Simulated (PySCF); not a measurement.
This PySCF input asks for the NMR shieldings of SMILES C[NH][GaH][F], CH$_{5}$FGaN; the geometry comes from GFN2-xTB.

```python
import basis_set_exchange as bse
import numpy as np
from pyscf import gto, dft
from pyscf.prop import nmr

atoms = """
C    -1.204420   -0.426921    0.387703
N    -0.171791    0.059495   -0.521362
Ga    1.555397    0.466346   -0.125298
F     2.532176    1.035263   -1.446356
H    -0.771959   -0.538989    1.383434
H    -2.042254    0.273949    0.454270
H    -1.587856   -1.401096    0.069319
H    -0.519785    0.186493   -1.465942
H     2.224055    0.351453    1.239052
"""
names = dict.fromkeys(["C", "N", "Ga", "F", "H"], "pcSseg-1")
basis = {el: gto.basis.parse(bse.get_basis(n, elements=[el], fmt="nwchem")) for el, n in names.items()}
mol = gto.M(atom=atoms, basis=basis, charge=0, verbose=0)
mf = dft.RKS(mol, xc="PBE0")
mf.grids.level = 2
mf.grids.alignment = dft.numint.BLKSIZE   # the property module wants whole blocks of grid points
mf.conv_tol = 1e-9
mf.kernel()

calc = nmr.RKS(mf)   # GIAO
C = mf.mo_coeff
Co = C[:, mf.mo_occ > 0]
resp = mf.gen_response(singlet=True, hermi=2)
def vind(x):   # induced exchange potential for any number of trial vectors
    d = np.einsum("pi,xij,qj->xpq", C, 2 * x.reshape(-1, C.shape[1], Co.shape[1]), Co, optimize=True)
    return np.einsum("xpq,pi,qj->xij", resp(d - d.transpose(0, 2, 1)), C, Co, optimize=True).ravel()
mo1, _ = nmr.rhf.solve_mo1(calc, with_cphf=vind)
sigma = calc.kernel(mo1)
for i, s in enumerate(sigma):   # ppm
    print("%2d %-2s %9.2f" % (i, mol.atom_pure_symbol(i), np.trace(s) / 3))
```

**Question.** What are the results?

**Answer.** 
```
 0 C     151.43
 1 N     198.71
 2 Ga   1431.14
 3 F     343.49
 4 H      28.66
 5 H      28.46
 6 H      28.46
 7 H      29.56
 8 H      26.48
```

These numbers come from an equivalent density-fitted implementation of the same equations, which agrees with the script to about 0.01 ppm for H and up to a few tenths of a ppm for heavy atoms, so last digits may differ.

Relativistic effects, spin–orbit coupling among them, are left out; they matter for Ga and for the light atoms bonded to it.

Size and cost of the density-fitted run: 117 basis functions, 17 s wall time on 1 thread of an Arm Neoverse N1, shared host; peak memory 0.56 GiB.
